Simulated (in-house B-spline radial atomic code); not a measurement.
Whole-atom quantities along the 108-electron series, configuration 1s2 2s2 2p6 3s2 3p6 3d10 4s2 4p6 4d10 4f14 5s2 5p6 5d10 5f14 6s2 6p6 6d3/2(4) 6d5/2(2) 7s2. Breit and QED terms are first order and not part of the total energy; the density at the nucleus is averaged over the nuclear charge. Computed with an all-electron radial atomic-structure program (B-spline basis): Dirac-Hartree-Fock, jj configuration that fills j = l - 1/2 first, finite nuclei.

For ions that NIST doesn't list, the configuration is carried over from the isoelectronic series.

| ion | Z | E/Z² (Eh) | Σ<r²> (bohr²) | n(0)/Z³ (bohr⁻³) | Lamb diamagnetic shielding (ppm) | repulsion over attraction | Breit energy (eV) | vacuum polarisation (eV) |
| --- | --- | --- | --- | --- | --- | --- | --- | --- |
| Hs | 108 | -3.6726 | 83.224 | 16.371 | 19149.6 | 0.12759 | 1817.46 | -605.95 |
| Mt+ | 109 | ? | ? | ? | ? | ? | ? | ? |
| Ds2+ | 110 | -3.7219 | 63.343 | 18.26 | 19925.9 | 0.12514 | 1953.9 | -690.77 |
| Rg3+ | 111 | -3.7471 | 57.408 | 19.423 | 20330.6 | 0.12382 | 2025.81 | -738.63 |
| Cn4+ | 112 | ? | ? | ? | ? | ? | ? | ? |
| Fl6+ | 114 | -3.8248 | 45.447 | 23.291 | 21611.5 | 0.11966 | 2256.99 | -904.08 |
| Mc7+ | 115 | -3.8515 | 42.563 | 24.847 | 22065.4 | 0.1182 | 2339.76 | -968.4 |
| Lv8+ | 116 | -3.8786 | 40.027 | 26.443 | 22532.5 | 0.11672 | 2425.47 | -1037.18 |
| Ts9+ | 117 | ? | ? | ? | ? | ? | ? | ? |
| Og10+ | 118 | -3.9342 | 35.744 | 30.141 | 23516.1 | 0.11368 | 2606.86 | -1192.47 |

Problem. Fill in the row of Mt+.

Solution. E/Z² (Eh): -3.6971; Σ<r²> (bohr²): 71.284; n(0)/Z³ (bohr⁻³): 17.26; Lamb diamagnetic shielding (ppm): 19532.8; repulsion over attraction: 0.1264; Breit energy (eV): 1884.5; vacuum polarisation (eV): -646.73.

Problem. Fill in the row of Cn4+.

Solution. E/Z² (Eh): -3.7726; Σ<r²> (bohr²): 52.684; n(0)/Z³ (bohr⁻³): 20.615; Lamb diamagnetic shielding (ppm): 20745.4; repulsion over attraction: 0.12247; Breit energy (eV): 2100.18; vacuum polarisation (eV): -789.75.

Problem. Fill in the row of Ts9+.

Solution. E/Z² (Eh): -3.9062; Σ<r²> (bohr²): 37.77; n(0)/Z³ (bohr⁻³): 28.221; Lamb diamagnetic shielding (ppm): 23016; repulsion over attraction: 0.11521; Breit energy (eV): 2514.47; vacuum polarisation (eV): -1111.83.

Problem. With what power of Z does the column «Breit energy (eV)» change over this range?

Solution. A fit of the logarithm of its size against log Z from Z = 108 to 118 has slope 4.07.

Cost: 10 timed runs behind this needed 1.6 to 2.5 s of wall time each (median 2 s), on one thread (processor not recorded).
